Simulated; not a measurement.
Reactions of `[CH3][AlH][C](=N)Cl`.

Isolated molecules relaxed with PBE0-D4/def2-TZVP; ΔE leaves out vibrations. CCSD(T)/CBS is the MP2 limit (def2-TZVPP, def2-QZVPP) plus CCSD(T) − MP2 in def2-TZVPP, frozen cores. This one scheme is used for every species. Functionals use def2-TZVPP. def2 core potentials past Kr. For Ge, Mo, Se outer-core shells are correlated without core-valence functions, which leaves a few kJ/mol of doubt a bond. Scalar relativity is left out up to krypton. One conformer a species, not always the lowest.

```
                                                                                                   reaction  CCSD(T)/CBS(def2) (eV)
`[CH3][AlH][C](=N)Cl` + `[NH]=[Mo](=[NH])([NH2])[F]` → `N=[C](Cl)[AlH][F]` + `[CH3][Mo](=[NH])(=[NH])[NH2]`                   -0.77
                                                   `[CH3][AlH][C](=N)Cl` + HCl → `[CH3][AlH][Cl]` + `N=CCl`                   -1.64
                                     `[CH3][AlH][C](=N)Cl` + `[SH][GeH3]` → `[CH3][AlH][S][GeH3]` + `N=CCl`                   -1.21
                            `[CH3][AlH][C](=N)Cl` + `CO[CH2][AlH][F]` → `[CH3][AlH][AlH][F]` + `COCC(=N)Cl`                   -0.02
                                                              `[CH3][AlH][C](=N)Cl` → `N/C(Cl)=[CH]/[AlH2]`                       ?
                                              `[CH3][AlH][C](=N)Cl` + H₂Se → `[CH3][AlH][C](=N)[SeH]` + HCl                   -0.15
                                           `[CH3][AlH][C](=N)Cl` + `C=CC` → `C=[CH][AlH][CH3]` + `CC(=N)Cl`                   -0.20
                                      `[CH3][AlH][C](=N)Cl` + `C=C(C)C` → `C=[C](C)[AlH][CH3]` + `CC(=N)Cl`                       ?
                    `[CH3][AlH][C](=N)Cl` + `O[SiH2][NH][AlH2]` → `[CH3][AlH][NH][AlH2]` + `N=C(Cl)[SiH2]O`                       ?
                        `[CH3][AlH][C](=N)Cl` + `CS[SiH2][SiH3]` → `[CH3][AlH][S]C` + `N=C(Cl)[SiH2][SiH3]`                   -0.46
```

Fill in the missing values. (Estimate.)

Computed: `[CH3][AlH][C](=N)Cl` → `N/C(Cl)=[CH]/[AlH2]`: +0.32 eV; `[CH3][AlH][C](=N)Cl` + `C=C(C)C` → `C=[C](C)[AlH][CH3]` + `CC(=N)Cl`: -0.11 eV; `[CH3][AlH][C](=N)Cl` + `O[SiH2][NH][AlH2]` → `[CH3][AlH][NH][AlH2]` + `N=C(Cl)[SiH2]O`: -0.34 eV.

Largest T1 diagnostic: 0.022, for `[CH3][Mo](=[NH])(=[NH])[NH2]`.

Wall-clock times of runs on species here (2 to 14 atoms): PBE0-D4/def2-TZVPP single point (26 runs), 0.2 to 4.8 s each on 2 to 4 threads; CCSD(T)/def2-QZVPP single point (3 runs), 0.95 to 16 s each on 2 threads, plus one NVIDIA H100 GPU for one of the runs; MP2/def2-QZVPP single point (22 runs), 7.5 to 38 s each on 2 to 4 threads; PBE0-D4/def2-TZVP relaxation (26 runs), 0.65 s to 5.3 min each on 2 to 4 threads; CCSD(T)/def2-TZVPP single point (26 runs), 0.25 s to 9.8 min each on 2 to 4 threads; PBE0-D4/def2-TZVP vibrational analysis (21 runs), 1.5 s to 4.1 min each on 2 to 4 threads. They ran on various AMD EPYC, Arm Neoverse and Intel Xeon processors (where recorded). Some hosts and some GPUs were shared, so the times are rough. The program was a development build.
